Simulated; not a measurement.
Consider the redistribution: `O[SiH2]O[SiH](F)F` + `[CH3][GeH]([OH])[F]` → `O[SiH2]O[SiH2]F` + `[CH3][Ge]([OH])([F])[F]`.

Isolated molecules relaxed with PBE0-D4/def2-TZVP; ΔE leaves out vibrations. CCSD(T)/CBS adds triple-zeta CCSD(T) − MP2 to the extrapolated MP2 energy (def2 sets, frozen cores). Functionals use def2-TZVPP. B3LYP here is the variant with VWN-RPA as its local correlation; programs differ in this. For Ge outer-core shells are correlated without core-valence functions, which leaves a few kJ/mol of doubt a bond. Scalar relativity is left out up to krypton. One conformer a species, not always the lowest.

```
             level  ΔE (kcal/mol)  difference from CCSD(T)/CBS
         r2SCAN-D4           19.0                         -0.8
          B3LYP-D4           19.0                         -0.8
           ωB97M-V           19.1                         -0.7
            B2PLYP           18.8                         -1.0
               PBE           17.9                         -1.9
            r2SCAN           19.0                         -0.8
              PBE0           18.7                         -1.1
    MP2/def2-TZVPP           18.8                         -1.0
SCS-MP2/def2-TZVPP           18.4                         -1.4
   CCSD/def2-TZVPP           19.0                         -0.8
     HF/def2-QZVPP           19.2                         -0.6
    MP2/def2-QZVPP           19.5                         -0.3
SCS-MP2/def2-QZVPP           19.0                         -0.8
      HF/CBS(def2)           19.2                         -0.6
     MP2/CBS(def2)           19.9                          0.1
    CCSD/CBS(def2)           20.1                          0.3
       CCSD(T)/CBS           19.8                            0
```

Largest T1 diagnostic among the species: 0.012.

From PBE to PBE0 (25 % exact exchange), in def2-TZVPP and without D4, ΔE moves by +0.8 kcal/mol.

CCSD(T)/CBS has its own doubt, a few kJ/mol and more with outer-core shells, so smaller differences from it don't rank the levels.

Wall times of runs on species here (9 to 10 atoms): PBE0-D4/def2-TZVPP single point (4 runs), 2.2 to 3 s each; B3LYP-D4/def2-TZVPP single point (4 runs), 3.2 to 4.5 s each; B97M-V/def2-TZVPP single point (3 runs), 6 to 8 s each; MP2/def2-QZVPP single point (4 runs), 16 to 19 s each; PBE0-D4/def2-TZVP relaxation (4 runs), 28 to 96 s each; CCSD(T)/def2-TZVPP single point (4 runs), 1.8 to 2.5 min each. They ran on 4 threads of Arm Neoverse V1 or Intel Xeon at 2.8 GHz (where recorded). Some hosts were shared, and the program was a development build.
